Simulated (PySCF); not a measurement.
Compound: [W(CN)(CO)5]-, C₆NO₅W (charge -1 and singlet state).
Structure used (PBE0-D3(BJ)/def2-SVP), in Å, numbered top down from 1:
```xyz
13
C6NO5W angstrom
W      0.005   -0.004   -0.064
C     -0.019   -0.014    2.144
N     -0.035   -0.018    3.312
C      0.024    0.005   -2.081
O      0.035    0.010   -3.241
C      2.061   -0.001    0.002
O      3.211    0.002    0.030
C     -2.053   -0.007   -0.040
O     -3.203   -0.010   -0.039
C     -0.002    2.053   -0.003
O     -0.008    3.203    0.025
C      0.006   -2.061   -0.020
O      0.007   -3.211   -0.001
```

Method used: PBE0-D3(BJ)/def2-SVP geometry optimisation, gas phase, def2 core potentials past Kr in PySCF.

Task: Which atoms are bound to W1, and at what distances?

Result: 6 atoms: C4 2.017 Å, C10 2.057 Å, C8 2.058 Å, C6 2.058 Å, C12 2.058 Å, C2 2.208 Å. The nearest atom not counted as bound is O5, at 3.18 Å.

Task: List the angles at W1.

Result: 
| angle | degrees | distance of the outer atoms (Å) |
| --- | --- | --- |
| C2–W1–C4 | 179.9 | 4.22 |
| C6–W1–C8 | 177.5 | 4.11 |
| C10–W1–C12 | 177.1 | 4.11 |
| C4–W1–C12 | 91.5 | 2.92 |
| C4–W1–C10 | 91.4 | 2.92 |
| C4–W1–C6 | 91.3 | 2.91 |
| C4–W1–C8 | 91.2 | 2.91 |
| C6–W1–C10 | 90.0 | 2.91 |
| C6–W1–C12 | 90.0 | 2.91 |
| C8–W1–C12 | 89.9 | 2.91 |
| C8–W1–C10 | 89.9 | 2.91 |
| C2–W1–C6 | 88.8 | 2.99 |
| C2–W1–C8 | 88.7 | 2.98 |
| C2–W1–C10 | 88.6 | 2.98 |
| C2–W1–C12 | 88.5 | 2.98 |

Task: What is the shape at W1?

Result: Octahedral: the three widest angles are 179.9°, 177.5° and 177.1°, the others run from 88.5° to 91.5°. The W–C distances aren't all alike: 2.017 to 2.208 Å.

Task: What are the other bond lengths?

Result: C2–N3 1.168 Å; C4–O5 1.161 Å; C6–O7 and 3 like bonds 1.150 Å.

Task: Give some angles away from the centre.

Result: W1–C2–N3 179.8°, W1–C4–O5 180.0°, W1–C6–O7 179.6°.

Point group: C4v (every atom within 0.08 Å of its image). Charge -1, singlet. The geometry's basis has no diffuse functions, a weakness for an anion. Stationary, but not proved a minimum.

Time and hardware: the PBE0-D3(BJ)/def2-SVP geometry optimisation behind this (13 atoms in its input) needed 3.4 min on one thread of Arm Neoverse V2, with a peak memory of 0.94 GiB. The host was shared with other jobs, which can slow a run.
